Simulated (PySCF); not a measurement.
Excitations are Tamm–Dancoff values on a coarser integration grid. The basis has no diffuse functions, so Rydberg states are missing or too high.

Cartesian coordinates (Å):
```xyz
8

B     -0.5982     0.7572    -0.1698
C      0.9081     0.6175    -0.2922
C      0.5223    -0.6479    -0.0212
N     -0.8386    -0.6856    -0.4489
H     -1.3345     1.5202     0.3628
H      1.8408     1.1121    -0.0975
H      0.9828    -1.4580     0.5384
H     -1.4826    -1.2156     0.1283
```
Charge 0, multiplicity 1.

### Question
Give the HOMO, dipole moment and S1–T1 gap (TDA) at the level TPSSh-D3(BJ)/def2-TZVP // CAM-B3LYP-D3(BJ)/def2-TZVP run with PySCF.

### Answer

- HOMO: -5.80 eV
- dipole moment: 1.89 D
- S1–T1 gap (TDA): 0.88 eV
